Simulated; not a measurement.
The numbers below are computed, except where a source is named.
Species: the tellurium ion Te2+. Configuration: [Kr] 4d10 5s1.75 5p2 5d0.25 (fractional occupations, a model configuration).

Level of theory: scalar-relativistic Kohn-Sham, AM05, spin-polarised, spherical densities, finite nucleus; open shells are filled with parallel spins first (spin-orbit coupling, left out, can overturn this in heavy ions); Fermi nuclear charge, rms radius 4.7423 fm (a radial shooting solver on a logarithmic mesh with Libxc functionals).

Energy parts (eV):
part                       energy
total                 -184702.832
kinetic                193472.261
electron-nucleus      -445938.294
Hartree                 72376.076
exchange-correlation    -4612.875

Orbitals (lengths in bohr, moments of r in powers of bohr; <r^-3> diverges for s and p1/2):
| orbital | occ. | eigenvalue (eV) | <r^4> | <r^-3> |
|---|---|---|---|---|
| 1s up | 1 | -31614.22 | 2.879e-06 | - |
| 1s down | 1 | -31614.13 | 2.879e-06 | - |
| 2s up | 1 | -4866.466 | 0.0004939 | - |
| 2s down | 1 | -4866.417 | 0.0004939 | - |
| 2p up | 3 | -4372.515 | 0.0003561 | 5388 |
| 2p down | 3 | -4372.443 | 0.0003561 | 5388 |
| 3s up | 1 | -984.4372 | 0.02151 | - |
| 3s down | 1 | -984.3582 | 0.02151 | - |
| 3p up | 3 | -823.8674 | 0.02262 | 1019 |
| 3p down | 3 | -823.7803 | 0.02262 | 1019 |
| 3d up | 5 | -580.6555 | 0.01998 | 140.6 |
| 3d down | 5 | -580.5726 | 0.01998 | 140.6 |
| 4s up | 1 | -184.4720 | 0.6468 | - |
| 4s down | 1 | -184.3108 | 0.6448 | - |
| 4p up | 3 | -134.6331 | 0.9082 | 195.3 |
| 4p down | 3 | -134.4556 | 0.9005 | 195.4 |
| 4d up | 5 | -62.0437 | 2.131 | 19.67 |
| 4d down | 5 | -61.6982 | 2.040 | 19.85 |
| 5s up | 1 | -34.3120 | 27.78 | - |
| 5s down | 0.75 | -32.1305 | 27.85 | - |
| 5p up | 2 | -23.7953 | 54.17 | 22.28 |
| 5p down | 0 | -21.5046 | 59.65 | 22.32 |
| 5d up | 0.25 | -11.1855 | 266.0 | 1.468 |
| 6s up | 0 | -10.8488 | 703.5 | - |
| 4f up | 0 | -5.4421 | 1268 | 0.1044 |

The highest occupied level is 5d up at -11.185 eV. The configuration is held as typed, so some empty levels lie below it. The spin density at the nucleus is 15.08 e/bohr^3 (1s -0.23, 2s 0.08, 3s -0.01, 4s 0.15, 5s 15.09). The density falls to 0.001 e/bohr^3 at r = 4.02 bohr. Summed over all electrons, <r^2> = 41.84 bohr^2, which gives a Langevin (diamagnetic) susceptibility term of -33.1 x 10^-6 cm^3/mol. The electron density at the nucleus is 2.343e+05 e/bohr^3 (large components only). Spin moment in Bohr magnetons: 2.5.

Timing: the calculation behind this needed 0.26 s on one thread (processor not recorded).
